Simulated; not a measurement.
These are r2SCAN-D4/def2-TZVP in values and carry that method's errors. This run relaxes the drawn structure O1[SiH2]O[SiH2]1, which keeps its four-membered ring. No frequencies were computed at this level; a stability line speaks of the orbitals, not of the geometry.

Input:
```yaml
crystal:
  periodic: [false, false, false]
  atoms:
    - { symbol: O, position_ang: [0.006906, -0.156333, -1.175358] }
    - { symbol: Si, position_ang: [-1.156222, -0.058909, -0.000735] }
    - { symbol: O, position_ang: [0.006494, -0.177498, 1.17235] }
    - { symbol: Si, position_ang: [1.157225, 0.033942, 0.000509] }
    - { symbol: H, position_ang: [-1.822098, 1.26498, 0.011089] }
    - { symbol: H, position_ang: [-2.0474, -1.240591, -0.011546] }
    - { symbol: H, position_ang: [1.714852, 1.406935, 0.012982] }
    - { symbol: H, position_ang: [2.140244, -1.072526, -0.009291] }
basis:
  gaussian: { orbitals: def2-tzvp }
hamiltonian:
  xc: r2scan
  dispersion: d4
relax:
  max_steps: 150
```

Output:

```
WARN dft: RAYON_NUM_THREADS=2 ignored (pool sized by the plan → 2); use --threads N
Functional definition: r2SCAN
982 factors; their error is unknown
mean field evaluation 1: about -19908.1994 eV, gradient 7.6e1 eV
mean field evaluation 2: about -19876.9795 eV, gradient 1.5e2 eV
mean field evaluation 4: about -19917.1444 eV, gradient 2.4e0 eV
mean field evaluation 8: about -19917.1438 eV, gradient 1.8e-2 eV
mean field evaluation 16: about -19917.1438 eV, gradient 5.3e-6 eV
mean field -19917.14378233 eV, -731.9415336755 hartree, gradient 5.3e-6 eV, S^2 0.000000; 0 other end points of the search recorded, 0 dependent functions left out
reference -19917.14379464 eV, -731.9415341281 hartree; 24, 24 occupied and 136, 136 virtual orbitals, 982 factors
relax step   1: F+E_penalty+E_count = -19917.18380225 eV  Δ(F+E_penalty+E_count) = +0.000e0 eV  max|allowed force component| = 8.915e-1 eV/Å  Δτ_max = 0.0000 Å  (30 SCF iters, accepted)
these checks for a lower state are left out or cut short: starts, cluster_reference, orbital_swaps, neighbouring_geometries, increment
982 factors; their error is unknown
mean field -19917.25184150 eV, -731.9455047770 hartree, gradient 1.3e-5 eV, S^2 0.000000; 0 other end points of the search recorded, 0 dependent functions left out
reference -19917.25185383 eV, -731.9455052302 hartree; 24, 24 occupied and 136, 136 virtual orbitals, 982 factors
relax step   2: F+E_penalty+E_count = -19917.29173177 eV  Δ(F+E_penalty+E_count) = -1.079e-1 eV  max|allowed force component| = 5.950e-1 eV/Å  Δτ_max = 0.1300 Å  (31 SCF iters, accepted)
these checks for a lower state are left out or cut short: starts, cluster_reference, orbital_swaps, neighbouring_geometries, increment
982 factors; their error is unknown
mean field evaluation 32: about -19917.2726 eV, gradient 7.8e-6 eV
mean field -19917.27259950 eV, -731.9462676195 hartree, gradient 7.8e-6 eV, S^2 0.000000; 0 other end points of the search recorded, 0 dependent functions left out
reference -19917.27261185 eV, -731.9462680732 hartree; 24, 24 occupied and 136, 136 virtual orbitals, 982 factors
relax step   3: F+E_penalty+E_count = -19917.31242587 eV  Δ(F+E_penalty+E_count) = -2.069e-2 eV  max|allowed force component| = 1.775e-1 eV/Å  Δτ_max = 0.0763 Å  (31 SCF iters, accepted)
these checks for a lower state are left out or cut short: starts, cluster_reference, orbital_swaps, neighbouring_geometries, increment
982 factors; their error is unknown
mean field -19917.28051482 eV, -731.9465585019 hartree, gradient 2.0e-5 eV, S^2 0.000000; 0 other end points of the search recorded, 0 dependent functions left out
reference -19917.28052715 eV, -731.9465589552 hartree; 24, 24 occupied and 136, 136 virtual orbitals, 982 factors
relax step   4: F+E_penalty+E_count = -19917.32033561 eV  Δ(F+E_penalty+E_count) = -7.910e-3 eV  max|allowed force component| = 1.239e-2 eV/Å  Δτ_max = 0.0683 Å  (30 SCF iters, accepted)
these checks for a lower state are left out or cut short: starts, cluster_reference, orbital_swaps, neighbouring_geometries, increment
982 factors; their error is unknown
mean field -19917.28054476 eV, -731.9465596023 hartree, gradient 1.2e-5 eV, S^2 0.000000; 0 other end points of the search recorded, 0 dependent functions left out
reference -19917.28055709 eV, -731.9465600554 hartree; 24, 24 occupied and 136, 136 virtual orbitals, 982 factors
relax step   5: F+E_penalty+E_count = -19917.32036689 eV  Δ(F+E_penalty+E_count) = -3.128e-5 eV  max|allowed force component| = 3.284e-2 eV/Å  Δτ_max = 0.0112 Å  (30 SCF iters, accepted)
these checks for a lower state are left out or cut short: starts, cluster_reference, orbital_swaps, neighbouring_geometries, increment
982 factors; their error is unknown
mean field -19917.28061894 eV, -731.9465623282 hartree, gradient 5.5e-6 eV, S^2 0.000000; 0 other end points of the search recorded, 0 dependent functions left out
reference -19917.28063127 eV, -731.9465627814 hartree; 24, 24 occupied and 136, 136 virtual orbitals, 982 factors
relax step   6: F+E_penalty+E_count = -19917.32044128 eV  Δ(F+E_penalty+E_count) = -7.439e-5 eV  max|allowed force component| = 1.106e-3 eV/Å  Δτ_max = 0.0029 Å  (25 SCF iters, accepted)
982 factors; their error is unknown
mean field evaluation 64: about -19917.2925 eV, gradient 9.9e-2 eV
mean field -19917.28061894 eV, -731.9465623282 hartree, gradient 6.4e-6 eV, S^2 0.000000; 1 other end points of the search recorded, 0 dependent functions left out
reference -19917.28063127 eV, -731.9465627814 hartree; 24, 24 occupied and 136, 136 virtual orbitals, 982 factors
Total energy: -19917.32045361 eV, -731.9480262256 hartree
Atom 0 at     0.000199     0.010951    -1.188808 Å, force     0.000003    -0.000073    -0.000312 eV/Å
Atom 1 at    -1.180857    -0.047333    -0.000634 Å, force    -0.000408    -0.000475    -0.000004 eV/Å
Atom 2 at    -0.000218    -0.010483     1.188811 Å, force     0.000003    -0.000078     0.000310 eV/Å
Atom 3 at     1.180853     0.047454     0.000634 Å, force     0.000445    -0.000441    -0.000004 eV/Å
Atom 4 at    -2.067610     1.136477     0.009884 Å, force     0.000371    -0.000545    -0.000005 eV/Å
Atom 5 at    -1.969309    -1.298790    -0.012054 Å, force     0.000300     0.001106     0.000010 eV/Å
Atom 6 at     1.969874     1.298520     0.012053 Å, force    -0.000326    -0.000573    -0.000005 eV/Å
Atom 7 at     2.067070    -1.136795    -0.009886 Å, force    -0.000387     0.001079     0.000010 eV/Å
Dipole moment:    -0.000001     0.000021     0.000000 e Å
```

Cost: very roughly 40 core-seconds.
